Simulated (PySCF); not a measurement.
Compound: C7H10O2S.
Atom-mapped SMILES: `[CH3:1][CH2:2][CH2:3][C:4]1=[CH:5][CH:6]=[CH:7][S:8]1(=[O:9])=[O:10]` (hydrogens: H11, H12, H13 on C1; H14, H15 on C2; H16, H17 on C3; H18 on C5; H19 on C6; H20 on C7)

Torsions of this conformer, `[CH3:1][CH2:2][CH2:3][C:4]1=[CH:5][CH:6]=[CH:7][S:8]1(=[O:9])=[O:10]`: C1–C2–C3–C4 -57°, C2–C3–C4–C5 128°.

The closed-shell ground state was solved at several levels (PySCF, density fitting, gas phase, non-relativistic). Geometry: PBE0-D3(BJ)/def2-SVP, one conformer, isolated molecule.

```csv
level,basis functions,total energy (Eh),HOMO (eV),LUMO (eV),gap (eV),dipole (D)
wB97X-D/pcSseg-1,227,-821.0810,-9.25,-0.60,8.65,4.58
wB97X-D/def2-SVPD,293,-820.7445,-9.26,-0.61,8.65,4.71
```

Estimate the row for PBE0/pcSseg-1, a basis of 227 functions; the other rows only guide the guess.

Total energy -820.6073 Eh, HOMO -7.41 eV, LUMO -2.33 eV, gap 5.08 eV, dipole 4.42 D.

How far do the dipole and the HOMO energy spread over the levels?

The dipole runs from 4.42 to 4.71 D (mean 4.57 D) and the HOMO from -9.26 to -7.41 eV.

Note: wB97X-D ran without an empirical dispersion term, which enters the total energy and its gradient alone.

Wall times with 20 atoms in the input: PBE0/pcSseg-1 NMR shielding, 45 s; wB97X-D/pcSseg-1 NMR shielding, 60 s; TDDFT wB97X-D/def2-SVPD, 6.3 min. They ran on one thread (processor not recorded). The times give a sense of scale, and aren't a controlled comparison.
